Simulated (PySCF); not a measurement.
## Spin states of HAt

Unrestricted PBE0; PySCF, scalar-relativistic core potentials, basis sets H cc-pVTZ, At cc-pVTZ-PP with ECP60. Outer shells of the fragments: H 1s1; At 5d10 6s2 6p5.

Followed along the bond (rough minima from three points):

```json
{"2Ms+1": "1", "unpaired": "none", "⟨S²⟩ at the start": "0.00", "R at minimum (Å)": "1.70", "Te (eV)": "0.00"}
{"2Ms+1": "3", "unpaired": "σ ↑, π ↑", "⟨S²⟩ at the start": "2.01", "R at minimum (Å)": "none in the scan", "Te (eV)": "≤ 3.77"}
```

Solutions found at the starting distance of 1.745 Å, counted from the lowest of them; the search is not exhaustive and high or unbound solutions are not listed, so other states can lie among these:

| 2Ms+1 | unpaired | term | E (eV) | ⟨S²⟩ | ⟨Lz²⟩ | μ (D) |
| --- | --- | --- | --- | --- | --- | --- |
| 1 | none | ¹Σ⁺ | 0.00 | 0.00 | 0.00 | -0.12 |
| 3 | σ ↑, π ↑ | ³Π | 4.27 | 2.01 | 1.01 | 1.14 |
| 1 | σ ↓, π ↑ | mixed | 4.45 | 1.01 | 1.01 | 1.07 |
| 3 | σ ↑↑ | ³Σ⁺ | 6.41 | 2.00 | 0.00 | -0.30 |

A term symbol is given only where ⟨S²⟩ and ⟨Lz²⟩ are close to those of a pure state; real π, δ and φ orbitals otherwise mix terms. A positive dipole means H(−)At(+).

Spin–orbit coupling is left out, which matters for elements this heavy, above all for dissociation energies. Counting both spins, an empty level lies below a filled one in some of these solutions, because spin and occupation are held.

Cost: the PySCF run behind this (2 atoms in its input) took 3.3 s of wall time on 4 threads of Arm Neoverse V1. The host was shared, so the time is rough.
